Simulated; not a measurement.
Results of a calculation; reference values are marked as such.
Question: The table gives one normalised radial function P(r) = r R(r) of Ra54+ in [Ar] 3d10 4s2 4p4 (r in bohr). Code: a radial shooting solver on a logarithmic mesh with Libxc functionals. Model: scalar-relativistic Kohn-Sham, PBE, spin-polarised, spherical densities, finite nucleus; open shells are filled with parallel spins first (spin-orbit coupling, left out, can overturn this in heavy ions); Fermi nuclear charge, rms radius 5.7211 fm.

r	P
0.001029	0.0001
0.001308	0.0002
0.001663	0.0003
0.002097	0.0006
0.002666	0.0012
0.003389	0.0022
0.004274	0.0041
0.005434	0.0077
0.006908	0.0144
0.008711	0.0263
0.01107	0.0484
0.01408	0.0881
0.01775	0.1542
0.02257	0.2685
0.02869	0.4529
0.03618	0.7219
0.046	1.1115
0.05848	1.6042
0.07375	2.1189
0.09375	2.5633
0.1192	2.7432
0.1515	2.5219
0.1911	1.9447
0.2429	1.1816
0.3088	0.5365
0.3894	0.1759
0.495	0.0349
0.6293	0.0038
0.7936	0.0002
1.009	0.0000

Which n and l does it have? It may be an empty orbital.

Answer: n = 3, l = 2: the number of nodes gives n - l - 1 = 0, the rise at small r (about r^(l+1), flatter next to the nucleus through relativity) gives l, and the extent must fit the shell. The curve is that of 3d up; the table hardly tells the two spins apart. 3d up: eigenvalue -5991.9 eV, 0 radial nodes, <r> = 0.143 bohr, 90 % of the charge inside 0.220 bohr.

Run time: the calculation behind this took 0.21 s of wall time on one thread (processor not recorded).
